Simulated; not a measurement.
C3H8OSi can be A, `C1CO[SiH2]C1`, or B, `C=COC[SiH3]`.

Program: an electronic-structure code. Geometries: PBE0-D4/def2-TZVP. ΔE: electronic, gas phase. CCSD(T)/CBS is the MP2 limit (def2-TZVPP, def2-QZVPP) plus CCSD(T) − MP2 in def2-TZVPP, frozen cores. DFT in def2-TZVPP. B3LYP here is the variant with VWN-RPA as its local correlation; programs differ in this. One conformer a species, not always the lowest.

(1) Which is lower in electronic energy at CCSD(T)/CBS, and by how much? (Estimate.)

(2) Give E(B) − E(A) in kcal/mol with B3LYP, BLYP-D4, ωB97M-V, r2SCAN-D4, B3LYP-D4, CCSD(T)/def2-TZVPP, LDA (SPW92). (An estimate is asked.)

(3) Does the order hold for the free energy at 298.15 K (harmonic terms from PBE0-D4)? (An estimate is asked.)

Largest T1 diagnostic: 0.013.

Results:

(1) The program gave: A, by 54.9 kcal/mol.

(2) The calculation gave: B3LYP 48.8, BLYP-D4 46.2, ωB97M-V 54.5, r2SCAN-D4 53.5, B3LYP-D4 50.2, CCSD(T)/def2-TZVPP 54.1, LDA (SPW92) 54.9. None reverses the order clearly.

(3) The program gave: Yes: G(B) − G(A) = +49.9 kcal/mol, for one conformer each.

In def2-TZVPP, CCSD(T) changes the Hartree–Fock value by +1.8 kcal/mol (the triples alone add −0.8 kcal/mol) and MP2 changes it by +5.3 kcal/mol. From r2SCAN to r2SCAN0 (25 % exact exchange), in def2-TZVPP and without D4, E(B) − E(A) moves by +3.1 kcal/mol.

Wall times of runs on species here (13 atoms): BLYP-D4/def2-TZVPP single point (2 runs), 2.4 to 3.5 s each; r2SCAN-D4/def2-TZVPP single point (2 runs), 5.5 to 6.5 s each; PBE0-D4/def2-TZVP relaxation (2 runs), 19 to 30 s each; CCSD(T)/def2-TZVPP single point (2 runs), 3.5 to 3.9 min each. They ran on 4 threads of Arm Neoverse V1 or Arm Neoverse V2. The hosts were shared, so the times are rough. The program was a development build.
